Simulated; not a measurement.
All-electron atom: the praseodymium ion Pr4+ in [Xe] 4f1 (the NIST ground configuration).

All-electron calculation, Dirac Kohn-Sham, BLYP, spin-unpolarised, spherical densities, point nucleus; open shells fill j = l - 1/2 first. Program: a radial shooting solver on a logarithmic mesh with Libxc functionals.

Energy parts (Ry):
total: -18481.1406
kinetic: 19882.5138
electron-nucleus: -44895.5077
Hartree: 6963.2389
exchange-correlation: -431.3855

Orbitals (lengths in bohr, moments of r in powers of bohr; r(max) is where P^2 peaks):
[
 {"orbital": "1s1/2", "occ.": "2", "eigenvalue (Ry)": "-3074.811", "<r>": "0.02409", "<r^2>": "0.0007894", "<1/r>": "64.70", "r(max)": "0.01541"},
 {"orbital": "2s1/2", "occ.": "2", "eigenvalue (Ry)": "-497.6167", "<r>": "0.1026", "<r^2>": "0.01247", "<1/r>": "15.28", "r(max)": "0.08740"},
 {"orbital": "2p1/2", "occ.": "2", "eigenvalue (Ry)": "-470.4948", "<r>": "0.08605", "<r^2>": "0.009131", "<1/r>": "15.26", "r(max)": "0.06650"},
 {"orbital": "2p3/2", "occ.": "4", "eigenvalue (Ry)": "-435.0438", "<r>": "0.09236", "<r^2>": "0.01039", "<1/r>": "13.77", "r(max)": "0.07185"},
 {"orbital": "3s1/2", "occ.": "2", "eigenvalue (Ry)": "-110.4307", "<r>": "0.2721", "<r^2>": "0.08470", "<1/r>": "5.524", "r(max)": "0.2493"},
 {"orbital": "3p1/2", "occ.": "2", "eigenvalue (Ry)": "-98.90060", "<r>": "0.2618", "<r^2>": "0.07966", "<1/r>": "5.438", "r(max)": "0.2361"},
 {"orbital": "3p3/2", "occ.": "4", "eigenvalue (Ry)": "-91.88132", "<r>": "0.2741", "<r^2>": "0.08710", "<1/r>": "5.065", "r(max)": "0.2477"},
 {"orbital": "3d3/2", "occ.": "4", "eigenvalue (Ry)": "-71.75719", "<r>": "0.2453", "<r^2>": "0.07099", "<1/r>": "4.933", "r(max)": "0.1987"},
 {"orbital": "3d5/2", "occ.": "6", "eigenvalue (Ry)": "-70.24528", "<r>": "0.2492", "<r^2>": "0.07310", "<1/r>": "4.838", "r(max)": "0.2019"},
 {"orbital": "4s1/2", "occ.": "2", "eigenvalue (Ry)": "-24.94637", "<r>": "0.6196", "<r^2>": "0.4333", "<1/r>": "2.303", "r(max)": "0.5781"},
 {"orbital": "4p1/2", "occ.": "2", "eigenvalue (Ry)": "-20.61915", "<r>": "0.6364", "<r^2>": "0.4605", "<1/r>": "2.201", "r(max)": "0.5862"},
 {"orbital": "4p3/2", "occ.": "4", "eigenvalue (Ry)": "-19.08243", "<r>": "0.6635", "<r^2>": "0.5004", "<1/r>": "2.078", "r(max)": "0.6106"},
 {"orbital": "4d3/2", "occ.": "4", "eigenvalue (Ry)": "-11.96094", "<r>": "0.7113", "<r^2>": "0.5860", "<1/r>": "1.866", "r(max)": "0.6274"},
 {"orbital": "4d5/2", "occ.": "6", "eigenvalue (Ry)": "-11.68723", "<r>": "0.7207", "<r^2>": "0.6015", "<1/r>": "1.836", "r(max)": "0.6353"},
 {"orbital": "5s1/2", "occ.": "2", "eigenvalue (Ry)": "-5.92948", "<r>": "1.428", "<r^2>": "2.281", "<1/r>": "0.9360", "r(max)": "1.312"},
 {"orbital": "5p1/2", "occ.": "2", "eigenvalue (Ry)": "-4.66812", "<r>": "1.567", "<r^2>": "2.758", "<1/r>": "0.8445", "r(max)": "1.416"},
 {"orbital": "5p3/2", "occ.": "4", "eigenvalue (Ry)": "-4.41024", "<r>": "1.633", "<r^2>": "2.997", "<1/r>": "0.8035", "r(max)": "1.477"},
 {"orbital": "4f5/2", "occ.": "1", "eigenvalue (Ry)": "-3.56855", "<r>": "0.9287", "<r^2>": "1.075", "<1/r>": "1.367", "r(max)": "0.6576"},
 {"orbital": "4f7/2", "occ.": "0", "eigenvalue (Ry)": "-3.53534", "<r>": "0.9355", "<r^2>": "1.091", "<1/r>": "1.357", "r(max)": "0.6617"}
]

The highest occupied level is 4f5/2 at -48.553 eV. The density falls to 0.001 e/bohr^3 at r = 3.28 bohr.

Timing: the run behind this needed 0.21 s (wall time) on one thread (processor not recorded).
